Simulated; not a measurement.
Reactions of H₉NOSi₃, SMILES `O[SiH]([SiH3])N[SiH3]`.

Computed with an electronic-structure code on PBE0-D4/def2-TZVP structures; ΔE is electronic, products minus reactants. CCSD(T)/CBS is the MP2 limit (def2-TZVPP, def2-QZVPP) plus CCSD(T) − MP2 in def2-TZVPP, frozen cores. This one scheme is used for every species. For Br, Ga outer-core shells are correlated without core-valence functions, which leaves a few kJ/mol of doubt a bond. Scalar relativity is left out up to krypton. Each species was taken in one conformer, which may not be the lowest.

```json
{"reaction": "`O[SiH]([SiH3])N[SiH3]` + H₂ → `O[SiH2][SiH3]` + `N[SiH3]`", "MP2/CBS(def2) (kJ/mol)": "67", "HF/CBS(def2) (kJ/mol)": "32", "CCSD(T)/CBS(def2) (kJ/mol)": "60"}
{"reaction": "`O[SiH]([SiH3])N[SiH3]` + `CNB[SiH3]` → `CN([SiH3])B[SiH3]` + `O[SiH2]N[SiH3]`", "MP2/CBS(def2) (kJ/mol)": "-46", "HF/CBS(def2) (kJ/mol)": "-49", "CCSD(T)/CBS(def2) (kJ/mol)": "-37"}
{"reaction": "`O[SiH]([SiH3])N[SiH3]` + `BO[SiH2]C` → `C[SiH2]OB[SiH3]` + `O[SiH2]N[SiH3]`", "MP2/CBS(def2) (kJ/mol)": "17", "HF/CBS(def2) (kJ/mol)": "8", "CCSD(T)/CBS(def2) (kJ/mol)": "16"}
{"reaction": "`O[SiH]([SiH3])N[SiH3]` + `CC(=N)Cl` → `C/C(Cl)=N\\[SiH3]` + `O[SiH2]N[SiH3]`", "MP2/CBS(def2) (kJ/mol)": "-50", "HF/CBS(def2) (kJ/mol)": "-63", "CCSD(T)/CBS(def2) (kJ/mol)": "-39"}
{"reaction": "`O[SiH]([SiH3])N[SiH3]` + `NC(N)O` → `NC(O)N[SiH3]` + `O[SiH2]N[SiH3]`", "MP2/CBS(def2) (kJ/mol)": "-62", "HF/CBS(def2) (kJ/mol)": "-77", "CCSD(T)/CBS(def2) (kJ/mol)": "-54"}
{"reaction": "`O[SiH]([SiH3])N[SiH3]` + `BN([SiH3])[SiH2]Cl` → `BN([SiH2][SiH3])[SiH2]Cl` + `O[SiH2]N[SiH3]`", "MP2/CBS(def2) (kJ/mol)": "-9", "HF/CBS(def2) (kJ/mol)": "-10", "CCSD(T)/CBS(def2) (kJ/mol)": "-8"}
{"reaction": "`O[SiH]([SiH3])N[SiH3]` + `BO` → `BO[SiH](O)[SiH3]` + `N[SiH3]`", "MP2/CBS(def2) (kJ/mol)": "-26", "HF/CBS(def2) (kJ/mol)": "-45", "CCSD(T)/CBS(def2) (kJ/mol)": "-26"}
{"reaction": "`O[SiH]([SiH3])N[SiH3]` + `[OH][GaH][Br]` → `[SiH3][O][GaH][Br]` + `O[SiH2]N[SiH3]`", "MP2/CBS(def2) (kJ/mol)": "-115", "HF/CBS(def2) (kJ/mol)": "-144", "CCSD(T)/CBS(def2) (kJ/mol)": "-107"}
```

Largest T1 diagnostic: 0.014, for `BO`.

Wall-clock times of runs on species here (2 to 15 atoms): PBE0-D4/def2-TZVPP single point (19 runs), 0.05 to 6.5 s each on 2 to 4 threads, plus one NVIDIA H100 GPU for 2 of the runs; PBE0-D4/def2-TZVP relaxation (19 runs), 0.15 s to 2.7 min each on 2 to 4 threads, plus one NVIDIA H100 GPU for 2 of the runs; CCSD(T)/def2-QZVPP single point (3 runs), 0.15 to 49 s each on 2 to 4 threads; PBE0-D4/def2-TZVP vibrational analysis (14 runs), 0.15 s to 3.5 min each on 2 to 4 threads. They ran on various AMD EPYC and Arm Neoverse processors (where recorded). Some hosts and some GPUs were shared, so the times are rough. The program was a development build.
